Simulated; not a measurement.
Reactions of `C=C[SiH](O)O`.

Calculated with an electronic-structure code (gas phase, PBE0-D4/def2-TZVP geometries, no zero-point term in ΔE). CBS: MP2 limit from def2 TZ/QZ plus the TZ coupled-cluster correction, frozen cores. This one scheme is used for every species. DFT in def2-TZVPP. One conformer a species, not always the lowest.

```csv
reaction,CCSD(T)/CBS(def2) (kcal/mol)
`C=C[SiH](O)O` + HCl → `C=C[SiH](O)Cl` + H₂O,?
`C=C[SiH](O)O` + `N[SiH2]F` → `O[SiH](O)N[SiH2]F` + `C=C`,-17.0
`C=C[SiH](O)O` + H₂O → `O[SiH](O)O` + `C=C`,-26.0
`C=C[SiH](O)O` + `O[SiH2]O` → `C=C[SiH](O)O[SiH2]O` + H₂O,?
`C=C[SiH](O)O` + `C[SiH](O)F` → `O[SiH](O)C[SiH](O)F` + `C=C`,-6.6
`C=C[SiH](O)O` → `[SiH3]OC1CO1`,72.7
`C=C[SiH](O)O` → `C=C` + `O[Si]O`,?
`C=C[SiH](O)O` + H₂ → `C=C[SiH2]O` + H₂O,23.1
`C=C[SiH](O)O` + `O[SiH2]F` → `O[SiH](O)O[SiH2]F` + `C=C`,-30.6
`C=C[SiH](O)O` → `O/C=C/[SiH2]O`,40.0
```

**Question.** Fill in the missing values. (An estimate is asked.)

**Answer.** The calculation gave: `C=C[SiH](O)O` + HCl → `C=C[SiH](O)Cl` + H₂O: +0.1 kcal/mol; `C=C[SiH](O)O` + `O[SiH2]O` → `C=C[SiH](O)O[SiH2]O` + H₂O: -4.9 kcal/mol; `C=C[SiH](O)O` → `C=C` + `O[Si]O`: +33.6 kcal/mol.

Largest T1 diagnostic: 0.015, for `O[Si]O`.

Wall-clock times of runs on species here: PBE0-D4/def2-TZVP vibrational analysis (14 runs), 0.15 s to 4 min each. They ran on 2 to 4 threads of various AMD EPYC and Arm Neoverse processors (where recorded). Some shared hosts; development build.
